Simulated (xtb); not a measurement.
xtb input:

```bash
xtb mol.xyz --gfn 1 --opt tight --chrg 0 --uhf 2
```
mol.xyz:
```
2

In    -0.00000000    -0.00000000    -1.45502438
I      0.00000000     0.00000000     1.34521122
```

**Question.** Which total energy does the run end on?

**Answer.** -5.30683 Eh (GFN1-xTB).
